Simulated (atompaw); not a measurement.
# How hard is this silver PAW (atompaw) potential?

```json
{
  "Element": "silver (Ag)",
  "Generator": "atompaw 4.2.0.5",
  "Type": "PAW",
  "Functional": "PBEsol",
  "Relativity": "scalar-relativistic",
  "Frozen core": "[Ar] 3d10",
  "Valence charge": "19",
  "Reference configuration": "4s2 4p6 4d10 5s1 5p0",
  "Partial waves": "4s (bound): rc 1.70 bohr; 5s (bound): rc 2.25 bohr; 4p (bound): rc 1.20 bohr; 5p (bound, empty): rc 2.25 bohr; 4d (bound): rc 2.25 bohr; 4d channel at 4 Ry: rc 2.25 bohr",
  "Local potential": "troulliermartins scheme with l = 3 at 0 Ry, radius 1.90 bohr",
  "Core correction": "smooth core density matched at 1.20 bohr",
  "Augmentation charge": "besselshape compensation charge, radius 2.00 bohr; PAW radius 2.25 bohr; waves and projectors: custom rrkj gramschmidtortho"
}
```

The pseudo-atom Hamiltonian at the reference potential is diagonalised in spherical Bessel functions j_l(qr) that vanish at 20 bohr, with q² up to the cutoff. All-electron valence levels (Ry): 4s -6.9801, 5s -0.3250, 4p -4.3007, 5p -0.0491, 4d -0.5478.

How do the lowest levels (Ry) of each channel move with the cutoff, and are there ghosts?

```
cutoff (Ry)     s #1     s #2    s #3     p #1     p #2    p #3     d #1    d #2    f #1    f #2  Σ f·Δε (mRy)
          8  -6.1070  -0.3247  0.0113  -0.0489   0.0562  0.1777   0.0614  0.1469  0.1112  0.2390       33348.7
         12  -6.8720  -0.3248  0.0113  -0.4157  -0.0490  0.0561  -0.4039  0.0638  0.1112  0.2390       24964.3
         18  -6.9766  -0.3250  0.0113  -3.3324  -0.0490  0.0561  -0.5456  0.0635  0.1112  0.2390        5837.8
         25  -6.9792  -0.3250  0.0113  -4.0451  -0.0490  0.0561  -0.5473  0.0635  0.1112  0.2390        1539.6
         35  -6.9798  -0.3250  0.0113  -4.2556  -0.0490  0.0561  -0.5477  0.0635  0.1112  0.2390         270.7
         40  -6.9800  -0.3250  0.0113  -4.2779  -0.0490  0.0561  -0.5478  0.0635  0.1112  0.2390         136.5
         50  -6.9800  -0.3250  0.0113  -4.2977  -0.0490  0.0561  -0.5478  0.0635  0.1112  0.2390          17.5
         60  -6.9800  -0.3250  0.0113  -4.2999  -0.0490  0.0561  -0.5478  0.0635  0.1112  0.2390           4.0
         80  -6.9801  -0.3250  0.0113  -4.3001  -0.0490  0.0561  -0.5478  0.0635  0.1112  0.2390           2.7
        100  -6.9801  -0.3250  0.0113  -4.3004  -0.0490  0.0561  -0.5478  0.0635  0.1112  0.2390           0.7
        120  -6.9801  -0.3250  0.0113  -4.3005  -0.0490  0.0561  -0.5478  0.0635  0.1112  0.2390           0.4
        400  -6.9801  -0.3250  0.0113  -4.3006  -0.0490  0.0561  -0.5478  0.0635  0.1112  0.2390           0.0
```

Result: no extra level below or beside the all-electron valence levels (s, p, d, f tested); 10 mRy is reached at 55 Ry and 1 mRy at 100 Ry.

Time and hardware: the atompaw run behind this needed 2.9 s of wall time on one thread (processor not recorded).
